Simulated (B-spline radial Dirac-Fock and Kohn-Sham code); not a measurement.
Auger decay of the 3s hole in Cf⁵⁺

System: the Cf⁵⁺ ion, configuration [Rn] 5f7, inside a Watson sphere of charge -5 and radius 2 Å (a model of the Madelung potential; inside it an electron's potential energy is raised by 36.0 eV).

The computed values come from an atomic code on a B-spline grid: a relativistic independent-particle model: LDA orbitals of the hole state, radiative multipoles to third order, Auger rates from the Coulomb interaction with a continuum orbital, Dirac-Fock energies. Kinetic energies are configuration averages from the vacuum level; the two-hole energies are estimated from single-hole states.

```
transition  kinetic energy (eV)  width (meV)  share (%)
   M1-M2O2                 1.94          330        1.6
   M1-M2O3                87.82          408        2.0
   M1-M2O4                209.3          237        1.2
   M1-M2O5                222.6          302        1.5
   M1-M3N3                254.0          658        3.3
   M1-M4N1                362.3          550        2.7
   M1-M5N1                599.4          739        3.7
   M1-M3N5                613.8          527        2.6
   M1-M4N3                891.7          225        1.1
   M1-M3N6               1009.2         4310       21.5
   M1-M3N7               1026.8         5120       25.5
   M1-M5N3               1129.1          260        1.3
   M1-M3O1               1149.4          235        1.2
   M1-M3O2               1229.6          248        1.2
   M1-M4N5               1252.2          215        1.1
   M1-M5N4               1427.8          252        1.3
   M1-M5N5               1490.6          331        1.6
   M1-M3O6               1582.9          208        1.0
   M1-M3O7               1585.0          242        1.2
   M1-M4N6               1651.4          209        1.0
   M1-M4N7               1665.7          202        1.0
   M1-M5N6               1885.7          260        1.3
   M1-M5N7               1904.3          376        1.9
   M1-N1N5               3927.7          211        1.1
```

Coster-Kronig rates are the weakest part of this model and often come out 1.5 to 2.5 times too large. The listed channels hold 83 % of the non-radiative rate. Summed by principal shells, of 20.1 eV in all: MMN 73.3 %, MMO 15.7 %, MNN 6.6 %, MMP 2.0 %, MNO 2.0 %, MNP 0.2 %.
